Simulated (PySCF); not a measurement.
Record of a relaxation.

Species: Mo(H2S)(CO)5, C5H2MoO5S (singlet state).
Bonds: Mo1–S2, Mo1–C5, Mo1–C7, Mo1–C9, Mo1–C11, Mo1–C13, C5–O6, C7–O8, C9–O10, C11–O12, C13–O14. Hydrogens: H3, H4 on S2.

Method: PBE0-D3(BJ)/def2-SVP geometry optimisation, gas phase, def2 core potentials past Kr (PySCF 2.14.0); density fitting, grid level 1; the optimiser is geomeTRIC in internal coordinates, started from a GFN2-xTB structure with every atom displaced at random (about 0.03 Å). The frame can shift and turn from step to step; on so coarse a grid that alone can change the energy by a few meV, and forces under 0.02 eV/Å are noise.

Step 0: E = -28110.5295 eV, largest atomic force 5.720 eV/Å
```
atom  x, y, z in Å  |  force x, y, z in eV/Å
Mo1     0.186   -0.074   -0.225   -3.428   4.495   0.875
S2      0.103   -0.013    2.465    2.302   3.115  -0.949
H3     -0.873    0.931    2.624    0.234  -0.362   0.041
H4     -0.664   -0.977    2.638   -2.426  -2.895   0.643
C5      0.108   -0.016   -2.215    0.645  -0.342   4.155
O6      0.090    0.018   -3.329   -0.244   0.164  -4.109
C7      2.124   -0.005   -0.212    2.709  -0.661  -0.496
O8      3.275    0.018   -0.256   -0.449   0.211   0.189
C9     -1.845    0.024   -0.201   -0.383  -0.641  -0.438
O10    -2.983    0.005   -0.292   -0.265   0.257   0.202
C11     0.118    1.962   -0.203    1.102   1.623  -0.112
O12     0.184    3.108   -0.244   -0.459  -0.646   0.060
C13     0.053   -1.934   -0.262    1.292  -4.801   0.038
O14     0.104   -3.091   -0.246   -0.631   0.483  -0.098
```

Step 1: E = -28111.4014 eV, largest atomic force 1.359 eV/Å
```
atom  x, y, z in Å  |  force x, y, z in eV/Å
Mo1     0.144   -0.008   -0.205   -0.505   0.545  -0.201
S2      0.091   -0.014    2.452    0.217   0.059  -0.420
H3     -0.878    0.901    2.672   -0.058  -0.018   0.091
H4     -0.736   -1.057    2.658   -0.116  -0.056   0.116
C5      0.135    0.023   -2.193    0.007  -0.107   1.355
O6      0.126    0.049   -3.333   -0.011   0.026  -1.035
C7      2.200   -0.022   -0.264    0.225   0.042   0.135
O8      3.348   -0.008   -0.319   -0.560  -0.039  -0.026
C9     -1.930    0.026   -0.204    0.566  -0.163  -0.189
O10    -3.073    0.017   -0.269   -0.049   0.065   0.084
C11     0.148    2.091   -0.238    0.258  -0.601   0.053
O12     0.178    3.233   -0.302   -0.101  -0.169   0.009
C13     0.111   -2.060   -0.214    0.215  -0.651   0.120
O14     0.115   -3.215   -0.197   -0.089   1.067  -0.092
```

Step 2: E = -28111.4687 eV, largest atomic force 0.339 eV/Å
```
atom  x, y, z in Å  |  force x, y, z in eV/Å
Mo1     0.111    0.002   -0.220   -0.004  -0.078   0.330
S2      0.165    0.018    2.401   -0.159  -0.186  -0.170
H3     -0.795    0.927    2.685   -0.027   0.023   0.078
H4     -0.658   -1.024    2.688    0.096   0.130   0.053
C5      0.091    0.007   -2.187    0.164   0.077   0.022
O6      0.073    0.019   -3.336   -0.030  -0.028  -0.156
C7      2.158   -0.006   -0.190    0.112   0.036  -0.140
O8      3.303    0.009   -0.201   -0.097  -0.034   0.023
C9     -1.929    0.005   -0.280    0.120   0.019   0.016
O10    -3.070   -0.006   -0.360   -0.110   0.008   0.022
C11     0.157    2.050   -0.213   -0.078  -0.288  -0.147
O12     0.186    3.191   -0.256    0.019   0.222   0.049
C13     0.099   -2.045   -0.241   -0.016  -0.097   0.065
O14     0.090   -3.191   -0.247    0.010   0.196  -0.044
```

Step 3: E = -28111.4764 eV, largest atomic force 0.285 eV/Å
```
atom  x, y, z in Å  |  force x, y, z in eV/Å
Mo1     0.120    0.010   -0.206    0.193  -0.142  -0.046
S2      0.108   -0.008    2.402   -0.081  -0.053  -0.069
H3     -0.853    0.897    2.706    0.024   0.011   0.037
H4     -0.714   -1.047    2.694    0.072   0.064   0.015
C5      0.141    0.026   -2.176   -0.106  -0.035  -0.262
O6      0.141    0.039   -3.327    0.033  -0.001   0.178
C7      2.164   -0.014   -0.252   -0.027   0.084   0.205
O8      3.305   -0.016   -0.305    0.100  -0.035  -0.070
C9     -1.913    0.022   -0.233   -0.114   0.005  -0.047
O10    -3.057    0.022   -0.286   -0.038   0.005   0.022
C11     0.149    2.042   -0.241   -0.023   0.052   0.053
O12     0.167    3.185   -0.297    0.008   0.146  -0.009
C13     0.116   -2.030   -0.212   -0.060   0.084   0.024
O14     0.108   -3.173   -0.221    0.019  -0.185  -0.030
```

Step 4: E = -28111.4854 eV, largest atomic force 0.106 eV/Å
```
atom  x, y, z in Å  |  force x, y, z in eV/Å
Mo1     0.116    0.005   -0.213    0.006  -0.012  -0.019
S2      0.129    0.005    2.393   -0.050  -0.006  -0.081
H3     -0.822    0.913    2.714    0.024   0.001   0.024
H4     -0.683   -1.030    2.714    0.018   0.003   0.026
C5      0.130    0.014   -2.190    0.006   0.002  -0.073
O6      0.129    0.022   -3.340    0.005  -0.006   0.106
C7      2.164   -0.015   -0.223   -0.039   0.043   0.045
O8      3.307   -0.019   -0.263    0.035  -0.018  -0.018
C9     -1.924    0.020   -0.255   -0.034  -0.024  -0.017
O10    -3.068    0.022   -0.312    0.034   0.012   0.019
C11     0.138    2.047   -0.229    0.018   0.044  -0.025
O12     0.154    3.191   -0.273   -0.009  -0.021   0.015
C13     0.109   -2.037   -0.230   -0.020   0.062   0.018
O14     0.103   -3.181   -0.250    0.004  -0.081  -0.020
```

Step 5: E = -28111.4875 eV, largest atomic force 0.051 eV/Å
```
atom  x, y, z in Å  |  force x, y, z in eV/Å
Mo1     0.112    0.003   -0.216   -0.003   0.034   0.015
S2      0.133    0.006    2.382   -0.015   0.006  -0.034
H3     -0.807    0.917    2.725    0.011   0.005   0.013
H4     -0.671   -1.026    2.729   -0.003  -0.015   0.018
C5      0.132    0.010   -2.191    0.019  -0.004  -0.037
O6      0.136    0.015   -3.341    0.002  -0.001   0.033
C7      2.160   -0.007   -0.213   -0.014  -0.021  -0.001
O8      3.303   -0.011   -0.250    0.006   0.004   0.000
C9     -1.928    0.015   -0.262   -0.018  -0.006  -0.002
O10    -3.073    0.019   -0.315    0.026   0.006   0.011
C11     0.138    2.047   -0.231   -0.017   0.035  -0.018
O12     0.154    3.192   -0.269    0.000  -0.050   0.008
C13     0.099   -2.040   -0.238    0.008   0.014   0.003
O14     0.091   -3.185   -0.266   -0.003  -0.008  -0.008
```

Step 6: E = -28111.4882 eV, largest atomic force 0.029 eV/Å
```
atom  x, y, z in Å  |  force x, y, z in eV/Å
Mo1     0.110    0.003   -0.218   -0.025  -0.002   0.013
S2      0.135    0.008    2.374    0.008   0.009   0.008
H3     -0.793    0.923    2.738    0.003   0.005  -0.001
H4     -0.661   -1.021    2.744   -0.011  -0.015   0.002
C5      0.140    0.007   -2.194    0.016   0.005  -0.004
O6      0.150    0.009   -3.343    0.001  -0.001  -0.003
C7      2.157   -0.015   -0.207    0.003   0.011  -0.023
O8      3.300   -0.026   -0.243   -0.004   0.000   0.011
C9     -1.931    0.020   -0.266   -0.005  -0.012   0.008
O10    -3.075    0.030   -0.313    0.006   0.002   0.002
C11     0.122    2.047   -0.233    0.024   0.013  -0.010
O12     0.130    3.192   -0.267   -0.008  -0.020   0.000
C13     0.100   -2.040   -0.245   -0.006  -0.009  -0.005
O14     0.094   -3.184   -0.283   -0.001   0.016   0.001
```

Step 7: E = -28111.4884 eV, largest atomic force under 0.02 eV/Å
```
atom  x, y, z in Å  |  force x, y, z in eV/Å
Mo1     0.109    0.003   -0.218   -0.002   0.005  -0.011
S2      0.133    0.007    2.375    0.008  -0.001   0.005
H3     -0.794    0.923    2.740    0.001   0.002  -0.003
H4     -0.665   -1.022    2.745   -0.005  -0.002  -0.003
C5      0.143    0.007   -2.195   -0.002  -0.001   0.010
O6      0.156    0.010   -3.344    0.004   0.000  -0.002
C7      2.157   -0.010   -0.210   -0.002  -0.009  -0.003
O8      3.300   -0.019   -0.246   -0.001   0.004   0.005
C9     -1.931    0.017   -0.262    0.001   0.002   0.003
O10    -3.075    0.026   -0.307    0.000  -0.001   0.002
C11     0.127    2.047   -0.236   -0.004  -0.003   0.001
O12     0.136    3.191   -0.271    0.000   0.002  -0.003
C13     0.097   -2.040   -0.245    0.003  -0.001  -0.002
O14     0.089   -3.184   -0.284   -0.002   0.003   0.000
```

Problem. Summarise the path.

Solution. The energy falls by 92.52 kJ/mol from step 0 to step 7; nine tenths of that is first reached at step 1. It falls at every step. The largest force goes from 5.720 to under 0.02 eV/Å. Among the bonds Mo1–C13 changes most, from 1.865 to 2.043 Å; the atoms move by 0.095 Å rms after alignment.

Problem. Follow the three bonds and two angles with the largest change from start to end.

Solution. 
| step | E above end (kJ/mol) | largest force (eV/Å) | Mo1–C13 (Å) | S2–H4 (Å) | Mo1–C7 (Å) | Mo1–S2–H4 (°) | Mo1–S2–H3 (°) |
| --- | --- | --- | --- | --- | --- | --- | --- |
| 0 | 92.52 | 5.720 | 1.865 | 1.243 | 1.939 | 98.1 | 98.9 |
| 1 | 8.39 | 1.359 | 2.052 | 1.347 | 2.057 | 99.6 | 100.1 |
| 2 | 1.90 | 0.339 | 2.047 | 1.359 | 2.047 | 101.2 | 101.5 |
| 3 | 1.16 | 0.285 | 2.040 | 1.357 | 2.045 | 102.9 | 102.9 |
| 4 | 0.29 | 0.106 | 2.042 | 1.354 | 2.048 | 103.6 | 103.5 |
| 5 | 0.08 | 0.051 | 2.043 | 1.353 | 2.048 | 104.5 | 104.4 |
| 6 | 0.02 | 0.029 | 2.043 | 1.353 | 2.048 | 105.5 | 105.3 |
| 7 | 0.00 | under 0.02 | 2.043 | 1.353 | 2.047 | 105.5 | 105.3 |

The cost below is that of the whole optimisation. The run took 4.1 min of wall time on one thread of an Arm Neoverse V2, on a shared host, and the process peaked at 0.98 GiB of memory.
